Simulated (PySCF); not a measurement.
Work out the structure from these simulated measurements.

Formula: C5H10OSi.

| Item | Value |
| --- | --- |
| UV, strongest line | among the 8 lowest singlet transitions: S2 at 6.99 eV (177 nm, f = 0.343) [TDDFT CAM-B3LYP/def2-SVPD] |
| 1H NMR | chemical shifts (computed TMS as zero) by class: 5.98 (1 H), 5.70 (1 H), 4.46 (2 H), 4.35 (2 H), 4.05 (2 H), 1.00 (2 H) ppm [GIAO PBE0/pcSseg-1] |
| Rotational structure | rotational constants A, B, C: 2.980, 2.225, 1.390 GHz [GFN2-xTB] |
| Polarisability | 87.7 au [CAM-B3LYP/def2-SVPD] |
| NMR, other nuclei | isotropic shieldings of nuclei other than C and H, by class: 277 (1 O), 406 (1 Si) ppm [GIAO PBE0/pcSseg-1] |
| Dipole | 1.00 D [CAM-B3LYP/def2-SVPD] |
| Triplet | lowest triplet excitation (Tamm–Dancoff): 4.27 eV [TDA CAM-B3LYP/def2-SVPD] |
| 13C NMR | chemical shifts (computed TMS as zero) by class: 150.2 (1 C), 133.3 (1 C), 82.1 (1 C), 71.2 (1 C), 13.1 (1 C) ppm [GIAO PBE0/pcSseg-1] |

Gas-phase values; electronic properties from PySCF, density fitting. Levels stand in brackets. Isolated species at its GFN2-xTB geometry (one conformer only). NMR values are class means; diastereotopic atoms form classes of their own.

Problem. What is the compound? Reason from the data.

Solution. Numbering: `[CH2:1]=[C:2]1[CH2:3][O:4][CH2:5][CH2:6][SiH2:7]1`. Its formula, C5H10OSi, gives 2 degrees of unsaturation: 1 ring and 1 π bond in the structure found. 5 carbons fall into 5 classes; from least to most shielded: fully substituted alkene carbon [C2] (150.2 ppm), terminal =CH2 carbon [C1] (133.3 ppm), ring sp3 carbon bound to oxygen [C3] (82.1 ppm), ring sp3 carbon bound to oxygen [C5] (71.2 ppm), ring sp3 carbon bound to silicon [C6] (13.1 ppm). Hydrogen classes from least to most shielded: 1 H on a terminal =CH2 carbon, C1 (5.98 ppm), 1 H on a terminal =CH2 carbon, C1 (5.70 ppm), 2 H on an SiH2 silicon, Si7 (4.46 ppm), 2 H on an sp3 carbon bound to oxygen, C3 (4.35 ppm), 2 H on an sp3 carbon bound to oxygen, C5 (4.05 ppm, a mean of values up to 1.1 ppm apart in this geometry), 2 H on an sp3 carbon bound to silicon, C6 (1.00 ppm, a mean of values up to 0.6 ppm apart in this geometry). The other shieldings belong to: 277 ppm, cyclic ether oxygen [O4]; 406 ppm, SiH2 silicon [Si7]. The optimised geometry has point group C1 and is an asymmetric top. Structure: `C=C1COCC[SiH2]1`. Computed isomers that give other values at the same levels: `O=C[C@H]1CC[SiH2]C1` (13C chemical shifts (computed TMS as zero) by class: 213.3 (1 C), 55.8 (1 C), 29.0 (1 C), 13.1 (1 C), 5.1 (1 C) ppm); `C=CCO[C@@H]1C[SiH2]1` (13C chemical shifts (computed TMS as zero) by class: 148.0 (1 C), 123.9 (1 C), 81.3 (1 C), 61.8 (1 C), 4.0 (1 C) ppm); `C[SiH](C)/C=C\C=O` (13C chemical shifts (computed TMS as zero) by class: 195.5 (1 C), 178.0 (1 C), 143.2 (1 C), 0.0 (2 C) ppm). The assignments are read from this structure; whether some other isomer fits the data as well wasn't checked.

Wall time of the runs with 17 atoms in the input: PBE0/pcSseg-1 NMR shielding (4 runs), 48 to 81 s each; TDDFT CAM-B3LYP/def2-SVPD, 1.8 min. They ran on one thread of Arm Neoverse N1 or Intel Xeon at 2.5 GHz. This isn't a like-for-like benchmark. The hosts were shared with other jobs.
